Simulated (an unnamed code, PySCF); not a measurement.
The pair A = H2O (SMILES O) (first 3 atoms), B = C3H6O (SMILES CC(C)=O); geometry from B3LYP-D3(BJ)/def2-TZVP.
(charge 0, multiplicity 1):
```csv
atom,x (Å),y (Å),z (Å)
O,-0.7171,0.5854,0.4508
H,-0.6253,-0.0665,1.1680
H,-0.5881,0.0952,-0.3662
C,0.3189,1.2705,3.5420
C,0.1580,-0.2188,3.7104
C,0.5155,-0.7958,5.0572
O,-0.2458,-0.9318,2.8131
H,1.2638,1.6076,3.9726
H,0.2512,1.5538,2.4942
H,-0.4791,1.7714,4.0985
H,0.2118,-1.8382,5.1153
H,1.5970,-0.7241,5.2029
H,0.0495,-0.2195,5.8594
```

MP2 and its Hartree–Fock in aug-cc-pVTZ are density fitted. Rows in 6-31G* carry no dispersion term and start afresh at each structure (6-31G* with six Cartesian d functions). MP2/6-31G* freezes PySCF's default core.

The values were computed with the unnamed code (Gaussian basis) for Hartree–Fock, density functionals and correlated methods; PySCF for 6-31G* rows. Each number belongs to the level named beside it.

Total energies (hartree), monomers frozen at their geometry in the pair:

```
structure                 HF/6-31G*  HF/aug-cc-pVTZ    MP2/6-31G*
---------------------  ------------  --------------  ------------
AB                     -267.9808689    -268.1030137  -268.7329739
A in the pair's basis   -76.0111055     -76.0597723   -76.1989934
B in the pair's basis  -191.9621711    -192.0360336  -192.5260782
A                       -76.0098204     -76.0596849   -76.1966895
B                      -191.9609259    -192.0359618  -192.5233198
```

### Question
Work out the interaction energy without and with the counterpoise correction, and the superposition error, for each level.

### Answer

E(AB) − E(A) − E(B), times 627.509 kcal/mol, with the monomers in their own basis and then in the pair's basis:
- HF/6-31G*: -6.35 uncorrected, -4.76 corrected; the monomers gain 1.59 kcal/mol from borrowed functions
- HF/aug-cc-pVTZ: -4.62 uncorrected, -4.52 corrected; the monomers gain 0.10 kcal/mol from borrowed functions
- MP2/6-31G*: -8.14 uncorrected, -4.96 corrected; the monomers gain 3.18 kcal/mol from borrowed functions

The unnamed code is a program for electronic structure.
